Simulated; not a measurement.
Species: CH$_{5}$AlB, SMILES `C[B-][AlH2]` (charge -1, multiplicity 3).

Problem. Give a relaxed geometry from B3LYP-D3(BJ)/def2-TZVPD.

Solution. This is not unique; one that fits is the end point of this relaxation (other conformers can exist; outside a Z-matrix the atoms follow the SMILES, hydrogens last).
Bonded distances (Å): C1–B2 1.580, C1–H4 1.103, C1–H5 1.099, C1–H6 1.099, B2–Al3 2.011, Al3–H7 1.621, Al3–H8 1.638. Bond angles (°): B2–C1–H4 114.1, B2–C1–H5 111.6, B2–C1–H6 111.7, H4–C1–H5 106.6, H4–C1–H6 106.6, H5–C1–H6 105.7, C1–B2–Al3 149.5, B2–Al3–H7 123.8, B2–Al3–H8 127.5, H7–Al3–H8 108.7.
